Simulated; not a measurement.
A set of 12 reactions (redistribution), with CCSD(T)/CBS values in kJ/mol:

| reaction | ΔE |
| --- | --- |
| `N[SiH2][SiH2]CO` + `ClB[SeH]` → `N[SiH2][SiH2][SeH]` + `OCBCl` | -21.9 |
| `CB(N)[SiH2]C#N` + `CO[SiH3]` → `CO[SiH2]C#N` + `CB(N)[SiH3]` | 0.1 |
| `C[N](C)[Hf]([F])([N](C)C)[N](C)C` + `F[Si](Cl)(Br)Br` → `C[N](C)[Hf]([Br])([N](C)C)[N](C)C` + `F[Si](F)(Cl)Br` | -70.5 |
| `NC[SiH2]Cl` + `C=C[SiH2]S[SiH](Cl)Cl` → `C=C[SiH2]CN` + `Cl[SiH2]S[SiH](Cl)Cl` | 21.2 |
| `C[NH][Ga]([Cl])[Cl]` + `NB(F)F` → `[NH2][Ga]([Cl])[Cl]` + `CNB(F)F` | -4.2 |
| `C[SiH2][NH][AlH2]` + `C=C(Cl)[SiH2][SiH3]` → `C=C(Cl)[SiH2][AlH2]` + `C[SiH2]N[SiH3]` | 41.1 |
| `C=CB[SeH]` + `CN[SiH3]` → `B[SeH]` + `C=CN(C)[SiH3]` | 43.9 |
| `C[Si](O)(S)BF` + `[SiH3]N[SiH3]` → `FBN[SiH3]` + `C[Si](O)([SiH3])S` | -109.0 |
| `COB(Br)OC` + `[OH][In]([Br])[Br]` → `COB(Br)Br` + `C[O][In]([OH])[Br]` | 167.5 |
| `F[SiH]([SiH3])Cl` + `C[N](C)[Sc]([NH2])[NH2]` → `CN(C)[SiH]([SiH3])Cl` + `[NH2][Sc]([NH2])[F]` | -60.9 |
| `ClC[SiH2][TeH]` + `OC[SiH2][SbH2]` → `ClC[SiH2][SbH2]` + `OC[SiH2][TeH]` | 8.9 |
| `C[Te]B(O)O` + `CC(C)O[SiH2]Cl` → `CC(C)[Te]B(O)O` + `CO[SiH2]Cl` | 23.0 |

Computed with an electronic-structure code on PBE0-D4/def2-TZVP structures; ΔE is electronic, products minus reactants. CBS: MP2 limit from def2 TZ/QZ plus the TZ coupled-cluster correction, frozen cores. This one scheme is used for every species. Functionals use def2-TZVPP. B3LYP here is the variant with VWN-RPA as its local correlation; programs differ in this. Elements past krypton have def2 core potentials. For Br, Ga, Hf, In, Sb, Sc, Se, Te outer-core shells are correlated without core-valence functions, which leaves a few kJ/mol of doubt a bond. Scalar relativity is left out up to krypton. One conformer a species, not always the lowest. Close contacts that the SMILES don't draw, and that count in the energies: Al···Cl 2.59 Å in `C=C(Cl)[SiH2][AlH2]`.

Question: Give the mean, mean absolute and largest difference (level minus CCSD(T)/CBS, kJ/mol) for: PBE-D4, PBE0-D4, B3LYP-D4, ωB97X-V, ωB97M-V, B2PLYP, PBE, SCS-MP2/def2-TZVPP, CCSD/def2-TZVPP, HF/def2-QZVPP, MP2/def2-QZVPP, SCS-MP2/def2-QZVPP, HF/CBS(def2), MP2/CBS(def2). (An estimate is asked.)

Answer: Computed: 
```tsv
level	mean	mean absolute	largest
PBE-D4	-0.8	5.8	23.7
PBE0-D4	-0.6	4.6	13.6
B3LYP-D4	1.0	3.8	13.5
ωB97X-V	0.0	4.1	-13.3
ωB97M-V	0.1	4.1	-11.6
B2PLYP	1.1	2.3	5.1
PBE	0.1	5.5	23.6
SCS-MP2/def2-TZVPP	0.2	2.3	4.6
CCSD/def2-TZVPP	0.6	2.3	8.2
HF/def2-QZVPP	3.9	8.4	40.4
MP2/def2-QZVPP	-0.9	2.2	-4.7
SCS-MP2/def2-QZVPP	0.3	1.6	5.0
HF/CBS(def2)	3.9	8.4	40.3
MP2/CBS(def2)	-0.8	1.9	-4.9
```

The largest T1 diagnostic in the set is 0.015, for `[NH2][Sc]([NH2])[F]` (customary mark 0.02).

CCSD(T)/CBS is a level of theory with its own doubt, and the functionals carry their triple-zeta basis error, so these figures describe this set and don't rank the functionals.

Wall-clock times of runs on species here (5 to 29 atoms): PBE-D4/def2-TZVPP single point (48 runs), 1.3 to 15 s each on 2 to 11 threads, plus one NVIDIA H100 GPU for 9 of the runs; wB97X-V/def2-TZVPP single point (48 runs), 2.6 to 16 s each on 2 to 11 threads, plus one NVIDIA H100 GPU for 9 of the runs; PBE0-D4/def2-TZVP relaxation (48 runs), 9.5 s to 2.9 min each on 2 to 11 threads, plus one NVIDIA H100 GPU for 10 of the runs; PBE0-D4/def2-TZVP vibrational analysis (30 runs), 31 s to 9.1 min each on 2 to 8 threads, plus one NVIDIA H100 GPU for 3 of the runs. They ran on various AMD EPYC, Arm Neoverse and Intel Xeon processors (where recorded). Some hosts and some GPUs were shared with other jobs. The program was a development build.
